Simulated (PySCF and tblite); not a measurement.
Results of a calculation; reference values are marked as such.
2-fluorophenol, C₆H₅FO, numbered as in [OH:1][c:2]1[cH:3][cH:4][cH:5][cH:6][c:7]1[F:8].

The ensemble was built from 60 distance-geometry starts (ETKDG and KDG, MMFF94s, GFN2-xTB) and rests on GFN2-xTB geometries. Free energies are B3LYP-D3(BJ)/def2-SVP (IEF-PCM, cyclohexane) single points with GFN2-xTB rigid-rotor and vibrational terms (modes under about 100 cm⁻¹ blended into free rotors). Symmetry numbers and mirror images are counted. Conformers within 3 kcal/mol (GFN2-xTB free energy) were kept, 4 at most. GIAO shieldings: mPW1PW91/pcSseg-1 (IEF-PCM, cyclohexane). Shifts are against TMS (¹H), TMS (¹³C) at the same level. Run with PySCF (density fitting) and tblite.

Q: Predict the averaged NMR shifts at 298.15 K.

A: ¹H: 7.48 (H6, 1H), 7.43 (H4, 1H), 7.37 (H3, 1H), 7.14 (H5, 1H) ppm. ¹³C: 160.3 (C7), 152.5 (C2), 131.2 (C4), 125.2 (C5), 122.7 (C3), 122.1 (C6) ppm.

Q: How do the conformers differ?

A: Torsions listed: H1–O1–C2–C3.
```tsv
conformer	shape	weight %
1	180°	97.9
2	0°	2.1
```

```tsv
signal	1	2	average
H3	7.38	7.03	7.37
H4	7.44	7.30	7.43
H5	7.14	7.16	7.14
H6	7.48	7.48	7.48
C2	152.5	152.3	152.5
C3	122.7	121.9	122.7
C4	131.2	130.1	131.2
C5	125.2	126.0	125.2
C6	122.0	124.3	122.1
C7	160.3	160.1	160.3
```

H on N, O and S are left out: they exchange, and hydrogen bonds move them by several ppm. Shifts are unscaled: against experiment ¹³C can be off by 15 ppm or more and ¹H by 0.8 ppm.


Conformer gaps in def2-SVP on xTB geometries can be 2 kcal/mol too large for S=O, P=O and other polar bonds.

Time and hardware: the run behind this (13 atoms in its input) needed 2.4 min on one thread of Arm Neoverse V1. The host was shared with other jobs.
